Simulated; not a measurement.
`[F][Ga]([F])[CH2][SeH]` + CH₃NH₂ → `C[NH][Ga]([F])[F]` + `C[SeH]` at 298.15 K and 1 bar (ligand exchange at a Ga–C bond).

Program: an electronic-structure code. Geometries: PBE0-D4/def2-TZVP. ΔE: electronic, gas phase. CBS: MP2 limit from def2 TZ/QZ plus the TZ coupled-cluster correction, frozen cores. For Ga, Se outer-core shells are correlated without core-valence functions, which leaves a few kJ/mol of doubt a bond. Scalar relativity is left out up to krypton. One conformer a species, not always the lowest.

```tsv
species	CCSD(T)/CBS energy (Eh)	H − E (kJ/mol)	S (J/(mol·K))
`[F][Ga]([F])[CH2][SeH]`	-4564.17604	125.5	384.2
CH₃NH₂	-95.75281	180.0	240.4
`C[NH][Ga]([F])[F]`	-2218.78622	174.9	358.7
`C[SeH]`	-2441.15625	129.5	267.5
```

H − E and S are ideal-gas, rigid-rotor, harmonic terms from PBE0-D4/def2-TZVP, for one conformer and one mirror image of each species. 1 Eh = 2625.50 kJ/mol, R = 8.31446 J/(mol·K).

Question: By hand: ΔE, ΔH, ΔS and ΔG.

Answer: ΔE = (-2218.78622) + (-2441.15625) − (-4564.17604) − (-95.75281) = -0.01362 Eh = -35.8 kJ/mol. Δ(H − E) = 174.9 + 129.5 − 125.5 − 180.0 = -1.1, so ΔH = -36.9 kJ/mol. ΔS = 358.7 + 267.5 − 384.2 − 240.4 = 1.6 J/(mol·K). ΔG = -36.9 − 298.15 × (1.6)/1000 = -37.4 kJ/mol.

Question: By hand: the equilibrium constant, and the temperature at which ΔG would vanish if ΔH and ΔS stayed fixed.

Answer: log₁₀ K = −ΔG/(RT ln 10) = 6.6. ΔH and −TΔS have one sign here, so there is no such temperature. One of them is within its doubt of zero, so this could turn.

The number of gas molecules stays the same, so ΔS is small and ΔH decides. A doubt of 5 kJ/mol in ΔE shifts log₁₀ K by 0.9 here. Other conformers and mirror images would add mixing entropy, several J/(mol·K) or more a flexible species. Modes under 60 cm⁻¹, often nearly free rotors, make the harmonic entropy too high. These are equilibria of isolated gas molecules and say nothing of rates. Largest T1 diagnostic: 0.013 (customary marks: 0.02 for closed shells, 0.045 for open ones).

Wall times of runs on species here (6 to 9 atoms): PBE0-D4/def2-TZVP relaxation (4 runs), 4.4 s to 1.8 min each; PBE0-D4/def2-TZVP vibrational analysis (4 runs), 25 s to 3.2 min each. They ran on 2 to 4 threads of Arm Neoverse V1 or Arm Neoverse V2 (where recorded). Some hosts were shared with other jobs. The program was a development build.
